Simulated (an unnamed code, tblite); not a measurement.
Spin states of [RuCp(C6H5OH)]+ (C11H11ORu⁺), formally d⁶, each relaxed with PBE-D4/def2-SVP in the unnamed code. Electronic energies in the gas phase.

In the def2 sets Ru takes a core potential; there is no spin–orbit coupling. The xTB rows come from tblite. Correlated methods freeze 12 core orbitals; core or outer-core shells of Ru are correlated, in sets that lack core-valence functions. The rows differ in basis, and correlated rows in double-zeta sets carry the largest basis error.

Singlet geometry:

| atom | x (Å) | y (Å) | z (Å) |
| --- | --- | --- | --- |
| Ru1 | 0.0241 | 0.0654 | 0.2178 |
| C2 | 0.3878 | 0.3060 | 2.3547 |
| C3 | 1.6131 | 0.5466 | 1.6353 |
| C4 | 1.9656 | -0.6653 | 0.9396 |
| C5 | 0.9592 | -1.6501 | 1.2246 |
| C6 | -0.0187 | -1.0521 | 2.0978 |
| H7 | -0.1369 | 1.0271 | 2.9944 |
| H8 | 2.1853 | 1.4830 | 1.6292 |
| H9 | 2.8470 | -0.8097 | 0.3018 |
| H10 | 0.9403 | -2.6803 | 0.8468 |
| H11 | -0.9074 | -1.5485 | 2.5077 |
| C12 | -0.1693 | -0.3010 | -2.0441 |
| O13 | 0.5256 | -1.0847 | -2.8790 |
| C14 | 0.3629 | 1.0007 | -1.7712 |
| C15 | -0.3475 | 1.9091 | -0.9288 |
| C16 | -1.5658 | 1.5063 | -0.2997 |
| C17 | -2.0557 | 0.1792 | -0.4970 |
| C18 | -1.3440 | -0.7295 | -1.3420 |
| H19 | 0.0951 | -1.9574 | -2.9763 |
| H20 | 1.3190 | 1.2838 | -2.2342 |
| H21 | 0.0719 | 2.9060 | -0.7304 |
| H22 | -2.0859 | 2.1898 | 0.3862 |
| H23 | -2.9579 | -0.1626 | 0.0305 |
| H24 | -1.7078 | -1.7619 | -1.4635 |

Triplet geometry:

```xyz
24

Ru    0.1232    0.2417    0.1602
C    -1.6059   -0.0730    1.8660
C    -1.5263    1.2755    1.3713
C    -0.2372    1.8189    1.7093
C     0.5335    0.7626    2.3056
C    -0.3019   -0.4119    2.3474
H    -2.4648   -0.7492    1.7779
H    -2.3430    1.8386    0.9010
H     0.0871    2.8536    1.5378
H     1.5578    0.8344    2.6932
H     0.0023   -1.3859    2.7528
C     1.4225    0.0636   -1.8588
O     2.4898    0.7549   -2.2643
C     0.1355    0.6575   -2.0624
C    -1.0475   -0.0867   -1.7346
C    -0.9690   -1.4127   -1.2132
C     0.2982   -1.8473   -0.7426
C     1.4980   -1.1145   -1.0504
H     3.3192    0.2853   -2.0407
H     0.0666    1.6395   -2.5510
H    -2.0254    0.3592   -1.9695
H    -1.8786   -1.9925   -1.0043
H     0.3920   -2.7937   -0.1895
H     2.4741   -1.5180   -0.7410
```

Run but left out: HF/STO-3G (triplet: ⟨S²⟩ 2.66, where a pure state has 2.00).

Only these spin states were relaxed. A quintet, which d6 allows, wasn't run and may lie lower.

Second-order perturbation terms are unreliable where d shells bring near-degenerate states, and here MP2/def2-SVP lies more than 0.4 eV from the median of the functionals without such a term.

Q: Estimate which spin state lies lowest at each of these levels, and by how much: GFN1-xTB; GFN2-xTB; HF/def2-SVP; LDA (SPW92)/def2-TZVP; PBE-D4/def2-TZVP; r2SCAN-D4/def2-TZVP; PBE0-D4/def2-TZVP; MP2/def2-SVP.

A: 
```json
{"level": "GFN1-xTB", "triplet − singlet (kJ/mol)": "195.2", "lowest of these": "singlet", "remarks": "–"}
{"level": "GFN2-xTB", "triplet − singlet (kJ/mol)": "170.4", "lowest of these": "singlet", "remarks": "–"}
{"level": "HF/def2-SVP", "triplet − singlet (kJ/mol)": "152.4", "lowest of these": "singlet", "remarks": "spin-contaminated (⟨S²⟩ 2.13) (triplet), test for broken spin undecided (singlet)"}
{"level": "LDA (SPW92)/def2-TZVP", "triplet − singlet (kJ/mol)": "288.4", "lowest of these": "singlet", "remarks": "–"}
{"level": "PBE-D4/def2-TZVP", "triplet − singlet (kJ/mol)": "254.8", "lowest of these": "singlet", "remarks": "–"}
{"level": "r2SCAN-D4/def2-TZVP", "triplet − singlet (kJ/mol)": "249.1", "lowest of these": "singlet", "remarks": "–"}
{"level": "PBE0-D4/def2-TZVP", "triplet − singlet (kJ/mol)": "256.3", "lowest of these": "singlet", "remarks": "–"}
{"level": "MP2/def2-SVP", "triplet − singlet (kJ/mol)": "358.0", "lowest of these": "singlet", "remarks": "spin-contaminated (⟨S²⟩ 2.13) (triplet), test for broken spin undecided (singlet)"}
```

Change of the triplet − singlet gap on mixing in exact exchange, in kJ/mol: PBE to PBE0 (25 % exact exchange) 1.4. The xTB methods have no spin-polarisation term.

```tsv
state	donor atoms	mean metal–ligand distance (Å)	range (Å)	Mulliken spin on the metal (PBE0)
singlet	11	2.209	2.18–2.30	0
triplet	11	2.313	2.24–2.45	1.57
```

⟨S²⟩ at PBE0-D4/def2-TZVP: singlet 0.00 (pure 0.00), triplet 2.02 (pure 2.00).

Time and hardware (inputs of 24 atoms): wall time on Intel Xeon Platinum 8488C. PBE-D4/def2-TZVP single point in the unnamed code (2 runs), 11 to 17 s each on 4 threads; MP2/def2-SVP single point in the unnamed code (2 runs), 8.5 to 20 s each on 4 threads; r2SCAN-D4/def2-TZVP single point in the unnamed code (2 runs), 17 to 32 s each on 4 threads; PBE0-D4/def2-TZVP single point in the unnamed code (2 runs), 21 to 64 s each on 4 threads; PBE-D4/def2-SVP relaxation in the unnamed code (2 runs), 52 to 65 s each on 4 threads. The hosts were shared, and the unnamed code was a development build.
